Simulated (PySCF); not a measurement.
## Telling isomers of C$_{7}$H$_{7}$FOSi apart by NMR

Computational details: shieldings: GIAO PBE0/pcSseg-1, coordinates at the GFN2-xTB level, in PySCF (fast rotation and ring inversion assumed for equivalent nuclei, no relativistic terms, single conformer, no solvent model).

References, each an isolated molecule treated in the same way: 1H (σref 31.72) and 13C (σref 186.93) against TMS. Splittings of carbon signals by F and P are missing where no couplings were computed. Where no couplings were computed, multiplicities follow the n + 1 count of equivalent neighbours, and m marks all less simple cases (inequivalent or close neighbours, rings, F or P nearby). Shifts are as computed. Against solution values, carbons near 30 ppm lie about +3 ppm off and those near 130 ppm about +5 ppm (rms about the fit 2.1 ppm; single classes can miss by 10 ppm). Of 1328 compounds with measured shifts, 309 miss one by over three times the rms of a fit or turn the order of signals round; such compounds aren't used in these exercises. Signals without a measured value on file couldn't be tested in this way; 1H shifts scatter by 0.2 ppm about their fit, and single ones miss by 0.5 ppm.

(1) Tabulate the signals of `CC#CC1=C(F)OC=C[SiH2]1`, `O=C(F)c1cccc([SiH3])c1` and their relative energies.

(2) What is the quickest way to tell CC#CC1=C(F)OC=C[SiH2]1 from O=C(F)c1cccc([SiH3])c1?

## Answers

(1) 
```tsv
SMILES	carbon types	δC	δH	E rel. (kcal/mol)
CC#CC1=C(F)OC=C[SiH2]1	4×C 2×CH 1×CH3	174.1, 158.6, 101.8, 100.7, 77.5, 69.8, 6.1	7.10 (m, 1H), 5.20 (m, 1H), 4.99 (m, 2H), 2.25 (s, 3H)	67.3
O=C(F)c1cccc([SiH3])c1	3×C 4×CH	166.0, 148.6, 147.7, 139.4, 137.3, 133.6, 128.6	8.78 (m, 1H), 8.43 (m, 1H), 8.16 (d, 1H), 7.79 (m, 1H), 4.63 (s, 3H)	0.0
```

Energies are electronic energies at PBE0/pcSseg-1 on these geometries, without zero-point or thermal terms, each for the one conformer computed, which needn't be the lowest.

(2) Both give the same number of carbon signals, but DEPT or the intensities differ. The first has a propargylic methyl carbon (CH3) at 6.1 ppm, the second a substituted aromatic carbon (C) at 137.3 ppm. Their most deshielded carbons lie at 174.1 and 166.0 ppm. In the proton spectra the most deshielded non-exchanging signals are 7.10 (m, 1H) and 8.78 (m, 1H).

Cost: of two timed runs behind this (PBE0/pcSseg-1 NMR shielding; inputs of 17 atoms), the shorter took 47 s of wall time and the longer 78 s, on one thread of Arm Neoverse N1 or Intel Xeon Platinum 8488C. The hosts were shared with other jobs.
